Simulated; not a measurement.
Coulomb parameter of the 3d shell of the copper ion Cu+ in the model configuration [Ar] 3d8.5 4p1.5, as a second difference U = [E(n + 1) + E(n - 1) - 2 E(n)] / (1)^2 with all orbitals relaxed. "Bare": the charge of the atom changes with n. "Screened": the 4p shell takes up the change at fixed total charge, which measures U(3d,3d) + U(4p,4p) - 2 U(3d,4p). All-electron calculation, scalar-relativistic Kohn-Sham, PBE, spin-unpolarised, spherical densities, finite nucleus; Fermi nuclear charge, rms radius 3.8823 fm. Program: a radial shooting solver on a logarithmic mesh with Libxc functionals. Estimate both.

Answer. U(bare) = 16.258 eV, U(screened by 4p) = 5.960 eV, against the Slater integral F0(3d,3d) = 28.184 eV with frozen orbitals.

Run times: 5 timed runs behind this took 0.08 to 0.09 s of wall time each (median 0.08 s), on one thread (processor not recorded).
